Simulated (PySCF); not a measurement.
Molecule: 2-bromoselenophene (Brc1ccc[se]1, C$_{4}$H$_{3}$BrSe).

Bonds (- single, = double, # triple, : aromatic): Br1-C2, C2:C3, C3:C4, C4:C5, C5:Se6, Se6:C2. C3 carries H7; C4 carries H8; C5 carries H9.

Frames of a GFN2-xTB Langevin trajectory at 600 K; GIAO PBE0/pcSseg-1 shieldings in PySCF 2.14, gas phase, non-relativistic; equivalent atoms averaged within each frame.

References, each an isolated molecule treated in the same way: $^{79}$Br (σref 2622.05) vs HBr; $^{13}$C (σref 186.93) and $^{1}$H (σref 31.72) vs TMS; Me2Se for $^{77}$Se (σref 1758.31). The references are static minima.

**Question.** How do the shifts (ppm) fluctuate along the trajectory?

**Answer.** 
```tsv
time (fs)	Br1	C2	C5	C3	C4	Se6	H8	H9	H7
optimised geometry	575	152.4	143.6	138.1	133.6	663	7.18	7.55	7.26
250	469	140.2	139.7	136.3	135.6	521	7.60	6.53	6.01
425	604	166.2	141.3	155.2	128.1	907	7.56	7.22	6.34
625	509	151.4	138.5	143.7	131.6	689	7.96	7.01	7.87
800	599	148.5	156.2	136.7	145.6	660	8.78	7.22	7.27
1000	748	166.4	150.9	137.6	144.4	850	8.42	7.82	8.08
mean of frames	586	154.5	145.3	141.9	137.1	725	8.06	7.16	7.11
standard deviation	108	11.5	7.8	8.0	7.7	155	0.53	0.46	0.92
```

5 frames give an uncertainty of the mean of about the standard deviation over 2.2 at best, since frames this close in time may not be independent; classical motion lacks zero-point vibration, and the reference would need the same averaging.

Time and hardware: 6 timed runs behind this (PBE0/pcSseg-1 NMR shielding; inputs of 9 atoms) took 18 to 53 s of wall time each (median 18 s), on one thread of Intel Xeon Platinum 8375C or Intel Xeon at 2.5 GHz. The hosts were shared, so the times are rough.
